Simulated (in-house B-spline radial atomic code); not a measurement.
Settings and results of a run for Pu LIII (Pu52+). Computed with a radial B-spline atomic code at the basis-set limit: Dirac-Hartree-Fock, average of configuration, Fermi nucleus of rms radius 5.8948 fm.

Command:
```bash
python run_scf.py task.json out
```
Settings (nuclear radius in fm, mass in u):
```
Z                94
configuration    [Kr] 4d6
hamiltonian      dirac
method           hf
spin_polarised   False
nucleus          fermi
rms_radius       5.8948
atomic_mass      244.0642
speed_of_light   137.035999084
```

Output (hartree, bohr):
```
 radial grid: 56 intervals, B-splines of order 8, outer radius 1.9734 bohr

 iter        energy (Eh)    residual
    1      -27540.672461    1.30e+01
    2      -27693.031778    1.71e+00
    3      -27696.063732    7.21e-01
    4      -27696.610959    3.04e-01
    5      -27696.728133    4.72e-02
    6      -27696.730954    3.67e-04
    7      -27696.730955    8.37e-06
    8      -27696.730955    8.58e-08

 total energy                    -27696.73095
 kinetic                           34685.3963
 electron-nucleus                 -67603.5207
 electron-electron                  5221.3934

 first-order corrections (not in the total)
   Gaunt                            44.2413
   retardation                      -4.5804
   frequency dependence             -1.1216
   self-energy                      37.2128
   Uehling                          -9.5833
   Wichmann-Kroll                    0.5230
   recoil                            0.0367

 orbital      occ     eigenvalue          <r>       <r^2>       <1/r>     <1/r^2>       r_max    small
 1s1/2      2.000     -4607.3516    0.0132267 0.000246468     127.249       44954    0.007818  1.34e-01
 2s1/2      2.000      -954.5214    0.0546537  0.00361172     32.3511     7283.59     0.04696  3.17e-02
 2p1/2      2.000      -923.6959    0.0441761  0.00248178     32.2785     2343.69     0.03336  3.19e-02
 2p3/2      4.000      -766.8493    0.0546221  0.00363751     23.3642     750.309     0.04251  2.67e-02
 3s1/2      2.000      -316.5030     0.140977    0.022883     11.8871     1761.54       0.132  1.12e-02
 3p1/2      2.000      -302.7325     0.132266   0.0205023       11.78     588.602      0.1221  1.11e-02
 3p3/2      4.000      -265.1385     0.150045   0.0261517      9.4443     193.418      0.1397  9.67e-03
 3d3/2      4.000      -243.8985     0.129366   0.0195625     9.29552     108.675      0.1074  9.46e-03
 3d5/2      6.000      -236.3912     0.134591    0.021046     8.83437     95.7796      0.1121  9.10e-03
 4s1/2      2.000      -143.3645       0.2877   0.0933198     5.50506     558.262      0.2828  4.73e-03
 4p1/2      2.000      -136.9279     0.283248   0.0911606     5.41863      187.35      0.2774  4.65e-03
 4p3/2      4.000      -124.8618     0.309937    0.108838     4.63296     64.6233      0.3057  4.19e-03
 4d3/2      2.400      -115.4039     0.297592    0.101485     4.50866     36.1334      0.2891  4.03e-03
 4d5/2      3.600      -113.0096     0.305021    0.106415     4.34758     32.1713      0.2968  3.91e-03
```


For the Dirac Hamiltonian the kinetic term is c α·p + (β - 1)c².

Run time: a run of the calculation behind this took 0.62 s (wall time) on one thread (processor not recorded).
